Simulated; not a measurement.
Input (BHLYP/def2-TZVPD):

Input:
```yaml
crystal:
  periodic: [false, false, false]
  atoms:
    - {symbol: Re, position_ang: [0.00000000, 0.00000000, 0.00000000]}
basis:
  gaussian:
    orbitals: def2-TZVPD
hamiltonian:
  xc: {name: BHLYP}
total_charge: 1
magnetization: {spin_polarized: true, initial_magnetization: 6}
scf: {lower_state_search: full}
```

End of the output:

```
Functional definition: BHLYP
integrals: 0.01 GiB planned
476 factors; their error is unknown
mean field: 0.13 GiB planned
mean field evaluation 1: about -2115.4222 eV, gradient 1.7e1 eV
mean field evaluation 2: about -2116.1795 eV, gradient 7.9e0 eV
mean field evaluation 4: about -2116.3939 eV, gradient 1.0e-1 eV
mean field evaluation 8: about -2116.4352 eV, gradient 1.0e-3 eV
mean field evaluation 16: about -1757.2835 eV, gradient 1.1e2 eV
mean field evaluation 32: about -2116.3770 eV, gradient 1.9e0 eV
mean field evaluation 64: about -2116.4352 eV, gradient 8.7e-6 eV
mean field -2116.43521221 eV, -77.7775594772 hartree, gradient 6.2e-5 eV, S^2 12.000702; 4 other end points of the search recorded, 0 dependent functions left out
reference -2116.43532943 eV, -77.7775637853 hartree; 10, 4 occupied and 33, 39 virtual orbitals, 476 factors
Total energy: -2116.43532943 eV, -77.7775637853 hartree
```
